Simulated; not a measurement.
Born–Oppenheimer molecular dynamics of CH$_{10}$GeSi (13 atoms, charge 0, multiplicity 1). It starts at the highest image of a converged band. Of that band: Neighbouring images differ by up to 2.9 eV, so the band resolves the path poorly. A vibrational analysis at the climbing image gives one clearly imaginary mode, 1566i cm⁻¹: a first-order saddle point.

Method: RKS PBE0-D4/def2-SVP.

| Item | Value |
| --- | --- |
| ensemble | NVE (velocity Verlet) |
| time step | 0.5 fs |
| steps asked | 200 |
| starting velocities drawn for | 100 K |
| seed | 3991 |

First frame:

```xyz
13
Properties=species:S:1:pos:R:3
Ge 0.159 -0.082 0.086
C -0.262 0.159 2.311
H -1.350 0.289 2.233
H -0.032 -0.474 3.188
H 0.263 1.119 2.416
H 1.617 0.196 -0.294
H -0.593 1.300 0.005
H -0.690 -1.057 -0.748
Si 1.209 -2.634 0.965
H 0.156 -3.713 1.017
H 1.975 -2.887 -0.310
H 2.173 -2.952 2.083
H 0.319 -0.862 1.651
```

Problem. How far do the bonds stretch over the last three quarters of this one trajectory? (Pairs bonded in most of those frames.)

Solution. 
```csv
bond,mean (Å),spread (Å),shortest,longest
Ge1–C2,2.019,0.120,1.83,2.20
Ge1–H6,1.542,0.016,1.52,1.57
Ge1–H7,1.551,0.023,1.51,1.59
Ge1–H8,1.545,0.019,1.51,1.58
C2–H3,1.101,0.011,1.08,1.12
C2–H4,1.099,0.005,1.09,1.11
C2–H5,1.100,0.008,1.09,1.12
Si9–H10,1.497,0.010,1.48,1.52
Si9–H11,1.496,0.035,1.44,1.57
Si9–H12,1.505,0.043,1.43,1.57
Si9–H13,1.613,0.228,1.19,1.93
```

Pairs bonded in part of these frames only: Ge1–H13 6 %, Si9–H13 66 %.

Mean temperature of the second half: 1909 K. The conserved energy stayed within 1.1 meV per atom of its start (net change -0.63 meV per atom), so the integration is sound. The kinetic energy rose, since the run started high on the potential surface and went downhill. It ends in pieces (CH6Ge + H4Si), so much of that is their flight and rotation, not heat. A run of 0.1 ps of so small a system gives no equilibrium averages. The orbitals stay closed-shell, which can raise the energy where a bond breaks towards radicals; this wasn't checked here.

Time of the run: 5.4 min on 4 threads of Arm Neoverse V1, on a shared host, peak memory 0.28 GiB.
